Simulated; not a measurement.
The numbers below are computed, except where a source is named.
All-electron atom: the hassium ion Hs95+ in [Ne] 3s2 3p1. Level of theory: scalar-relativistic Kohn-Sham, r2SCAN, spin-polarised, spherical densities, finite nucleus; open shells are filled with parallel spins first (spin-orbit coupling, left out, can overturn this in heavy ions); meta-GGA in the generalised Kohn-Sham scheme; Fermi nuclear charge, rms radius 5.97 fm (estimated from 0.836 A^(1/3) + 0.57 fm) (a radial shooting solver on a logarithmic mesh with Libxc functionals).

Local quantities along the radius. ELF = 1/(1 + alpha^2) is the electron localisation function; alpha = (tau - tau_W)/tau_unif compares the Pauli kinetic energy density with that of the uniform gas (summed over spins); 4 pi r^2 rho is in e/bohr; s = |grad rho|/(2 (3 pi^2)^(1/3) rho^(4/3)) is the reduced gradient; r v_xc is r times the local exchange-correlation potential of spin up (hartree bohr, multiplicative part alone). tau is taken from the large components.

r (bohr)	ELF	alpha	4 pi r^2 rho	s	r v_xc
0.0005172	1.000	0.009529	26.16	1.310	-0.1668
0.0006419	1.000	0.01080	33.53	1.175	-0.1832
0.0007903	1.000	0.01236	42.23	1.065	-0.2024
0.0009808	1.000	0.01446	53.13	0.9683	-0.2259
0.001208	1.000	0.01714	65.55	0.8921	-0.2521
0.001499	1.000	0.02093	80.42	0.8290	-0.2832
0.00186	0.999	0.02629	97.02	0.7814	-0.3181
0.00229	0.999	0.03383	114.0	0.7496	-0.3553
0.002842	0.998	0.04574	131.6	0.7307	-0.3972
0.0035	0.996	0.06401	146.9	0.7261	-0.4404
0.004343	0.991	0.09592	158.9	0.7355	-0.4881
0.005348	0.978	0.1504	164.6	0.7576	-0.5376
0.006637	0.939	0.2557	163.0	0.7903	-0.5924
0.008171	0.833	0.4478	154.4	0.8192	-0.6256
0.01014	0.609	0.8021	141.2	0.8141	-0.5653
0.01249	0.387	1.258	130.4	0.7254	-0.5270
0.0155	0.308	1.497	129.0	0.5338	-0.6302
0.01908	0.400	1.224	141.9	0.3592	-0.7039
0.02368	0.619	0.7850	166.6	0.3023	-0.8664
0.02939	0.788	0.5185	187.7	0.3599	-0.9613
0.03618	0.845	0.4287	186.3	0.4818	-1.014
0.04491	0.805	0.4926	153.9	0.6629	-1.041
0.05529	0.584	0.8448	106.2	0.8632	-0.8127
0.06862	0.252	1.723	65.89	0.9163	-0.7353
0.08449	0.247	1.747	48.21	0.7000	-0.8432
0.1049	0.609	0.8014	39.83	0.7274	-0.9809
0.1291	0.834	0.4469	27.22	1.162	-0.9395
0.1602	0.791	0.5142	11.87	2.146	-0.8024
0.1973	0.446	1.114	3.122	4.347	0.2517
0.2448	0.053	4.226	0.4008	10.81	0.1003
0.3015	0.002	25.62	0.02585	32.62	-0.04396
0.3741	0.000	309.5	0.0005766	138.9	-0.01003

On this mesh the ELF has minima near r = 0.015, 0.076 bohr, which separate the shells, and maxima near 0.036 (0.84), 0.14 (0.84).

Cost: the run behind this took 0.1 s of wall time on one thread of Intel Xeon Platinum 8375C. The host was shared with other jobs, which can slow a run.
